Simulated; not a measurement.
Consider the formal exchange of groups at a C–C bond: `BBCCCl` + `[GaH2][SeH]` → `Cl[CH2][GaH][SeH]` + `BBC`.

Program: an electronic-structure code. Geometries: PBE0-D4/def2-TZVP. ΔE: electronic, gas phase. CCSD(T)/CBS adds triple-zeta CCSD(T) − MP2 to the extrapolated MP2 energy (def2 sets, frozen cores). For Ga, Se outer-core shells are correlated without core-valence functions, which leaves a few kJ/mol of doubt a bond. Scalar relativity is left out up to krypton. One conformer a species, not always the lowest.

`BBCCCl`:

Z-matrix (Å, degrees):
```
C
B 1 1.566
C 1 1.509 2 116.0
H 1 1.099 2 107.6 3 124.3
H 1 1.099 2 107.7 3 -124.4
B 2 1.638 1 130.1 3 -0.2
H 2 1.208 1 115.2 3 179.9
Cl 3 1.790 1 112.3 2 179.9
H 3 1.090 1 111.6 2 60.8
H 3 1.090 1 111.6 2 -61.0
H 6 1.200 2 122.1 1 -91.7
H 6 1.200 2 122.1 1 91.8
```

`[GaH2][SeH]`:

Cartesian coordinates in Å:
```
Ga -0.603 0.378 -0.138
Se 1.524 -0.466 -0.531
H -1.319 -0.006 1.194
H -1.172 1.291 -1.267
H 1.570 -1.197 0.742
```

`Cl[CH2][GaH][SeH]`:

```xyz
8

Cl    0.005   -0.650   -2.183
C    -0.744    0.271   -0.830
Ga   -0.041   -0.690    0.748
Se    1.777    0.212    1.880
H    -1.823    0.214   -0.959
H    -0.417    1.304   -0.919
H    -0.573   -2.073    1.230
H     1.817    1.412    1.034
```

`BBC`:

```xyz
9

B    -0.647    0.710    1.298
B    -0.377    0.268   -0.256
C     0.745   -0.669   -0.809
H    -1.351    0.075    2.035
H    -0.184    1.716    1.764
H    -1.161    0.699   -1.070
H     1.528   -0.954   -0.105
H     0.244   -1.590   -1.144
H     1.203   -0.256   -1.713
```

```tsv
species	CCSD(T)/CBS(def2) energy (Eh)
`BBCCCl`	-589.63711
`[GaH2][SeH]`	-4326.46797
`Cl[CH2][GaH][SeH]`	-4824.91348
`BBC`	-91.20122
```

(1) Work out ΔE.

Largest T1 diagnostic among the species: 0.012.

Answers

(1) ΔE = (-4824.91348) + (-91.20122) − (-589.63711) − (-4326.46797) = -0.00962 Eh = -0.26 eV.

In def2-TZVPP, CCSD(T) changes the Hartree–Fock value by −0.09 eV (the triples alone add −0.01 eV) and MP2 changes it by −0.12 eV.

Wall times of runs on species here (5 to 12 atoms): PBE0-D4/def2-TZVPP single point (4 runs), 1.8 to 2.8 s each on 2 to 4 threads; PBE0-D4/def2-TZVP relaxation (4 runs), 12 to 47 s each on 2 to 4 threads; CCSD(T)/def2-TZVPP single point (4 runs), 21 s to 2.3 min each on 2 to 4 threads; PBE0-D4/def2-TZVP vibrational analysis (2 runs), 51 to 63 s each on 2 threads. They ran on Arm Neoverse V1 or Intel Xeon 6975P-C (where recorded). Some hosts were shared, so the times are rough. The program was a development build.
